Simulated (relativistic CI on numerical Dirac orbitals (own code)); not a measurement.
**Sensitivity of the levels of Bk³⁵⁺ to α and to the nuclear radius**

These numbers are calculated, not measured: Dirac-Coulomb-Breit CI, orbitals from a KLI potential per configuration, derivatives by finite differences, unscaled Slater integrals, QED left out (own radial code, finite nucleus).

CI space (outside the closed core [Kr] 4d10): 4f14.5s2, 4f14.5s.5p, 4f14.5p2, 4f14.5s.5d, 4f14.5d2, 4f14.5s.5f, 4f12.5s2.5p2, 4f13.5s2.5p. Levels of other configurations are missing.

With x = (α/α₀)² − 1 an excitation energy changes as ω = ω₀ + qx; K = 2q/ω₀ is the relative enhancement. Terms are leading LS components, so labels can repeat. The field-shift factor is F = δν/δ⟨r²⟩ for the transition from the lowest level.

Lowest level 4f14.5s2 1S_0.

```tsv
Level	ω₀ (cm⁻¹)	q (cm⁻¹)	K	F (GHz/fm²)
4f14.5s.5p 3P°_0	572386	153300	0.536	-5420
4f14.5s.5p 3P°_1	620447	168400	0.543	-5450
4f14.5p2 3P_0	1297824	338700	0.522	-10900
4f14.5s.5p 3P°_2	1414801	1.39e+06	1.97	-6290
4f14.5s.5p 1P°_1	1515769	1.369e+06	1.81	-6210
4f14.5p2 3P_1	2095678	1.554e+06	1.48	-11800
4f14.5p2 1D_2	2105143	1.551e+06	1.47	-11600
4f13.5s2.5p 3D_3	2240448	-1.768e+06	-1.58	1210
4f13.5s2.5p 3G_4	2244893	-1.768e+06	-1.58	1210
4f13.5s2.5p 3G_3	2367440	-1.653e+06	-1.4	1230
4f13.5s2.5p 3F_2	2378242	-1.612e+06	-1.36	1150
4f14.5s.5d 3D_1	2437443	1.44e+06	1.18	-6240
4f14.5s.5d 3D_2	2460625	1.418e+06	1.15	-6250
```

At this charge energies of transitions that change n are usually good to better than 1 %, and those within a shell (Δn = 0) to a few per cent.
